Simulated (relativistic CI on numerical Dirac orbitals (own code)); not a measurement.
## Slater and spin-orbit integrals, Db⁴⁹⁺

These numbers are calculated, not measured: Dirac-Coulomb-Breit CI, separate exchange-only KLI orbitals for each configuration, model QED (radiative potential, 1s self-energy scaled to tabulated hydrogen-like ionisation energies), unscaled Slater integrals (own radial code, finite nucleus).

Slater integrals F^k, G^k are unscaled and averaged over j, outside the closed core [Ar] 3d10; ζ comes from projecting the Hamiltonian with its Breit term on Σ l·s of the shell.

- 4s²4p⁶4d¹⁰4f¹⁰: F^2(4f,4f) = 408070, F^4(4f,4f) = 267090, F^6(4f,4f) = 195690, ζ(4f) = 63595 cm⁻¹; <r>(4f) = 0.2595, <r^2>(4f) = 0.07669 (bohr units).
- 4s²4p⁶4d⁹4f¹¹: ζ(4d) = 306130, F^2(4f,4f) = 407540, F^4(4f,4f) = 266720, F^6(4f,4f) = 195410, F^2(4d,4f) = 361410, F^4(4d,4f) = 234450, G^1(4d,4f) = 367550, G^3(4d,4f) = 253870, G^5(4d,4f) = 186620, ζ(4f) = 63230 cm⁻¹; <r>(4d) = 0.2779, <r^2>(4d) = 0.08853, <r>(4f) = 0.2597, <r^2>(4f) = 0.07686 (bohr units).
- 4s²4p⁶4d⁸4f¹²: F^2(4d,4d) = 358930, F^4(4d,4d) = 243650, ζ(4d) = 305950, F^2(4f,4f) = 407010, F^4(4f,4f) = 266350, F^6(4f,4f) = 195130, F^2(4d,4f) = 361200, F^4(4d,4f) = 234340, G^1(4d,4f) = 367700, G^3(4d,4f) = 253870, G^5(4d,4f) = 186590, ζ(4f) = 62867 cm⁻¹; <r>(4d) = 0.278, <r^2>(4d) = 0.08862, <r>(4f) = 0.26, <r^2>(4f) = 0.07703 (bohr units).

Problem. Give the Racah parameters of the d shell in 4s²4p⁶4d⁸4f¹².

Solution. B = F²/49 − 5F⁴/441 = 4563 cm⁻¹ and C = 35F⁴/441 = 19337 cm⁻¹.

Averages of the first 10 configurations, taken without configuration mixing, which lowers the lowest level and can move excited configurations by several eV; other configurations of the list can lie among them:

| Configuration | Parity | States | Average energy above the lowest level (eV) |
| --- | --- | --- | --- |
| 4s²4p⁶4d¹⁰4f¹⁰ | even | 1001 | 63.2 |
| 4s²4p⁶4d⁹4f¹¹ | odd | 3640 | 540.6 |
| 4s²4p⁶4d⁸4f¹² | even | 4095 | 1022.0 |
| 4s²4p⁶4d¹⁰4f⁹5s | odd | 4004 | 495.8 |
| 4s²4p⁵4d¹⁰4f¹¹ | even | 2184 | 1112.3 |
| 4s²4p⁶4d¹⁰4f⁸5s² | even | 3003 | 945.2 |
| 4s²4p⁴4d¹⁰4f¹² | even | 1365 | 2162.7 |
| 4s4p⁶4d¹⁰4f¹¹ | odd | 728 | 1687.8 |
| 4s²4p⁵4d⁹4f¹² | odd | 5460 | 1589.9 |
| 4p⁶4d¹⁰4f¹² | even | 91 | 3316.8 |

Cost: the calculation behind this took 1.3 s of wall time on one thread (processor not recorded).
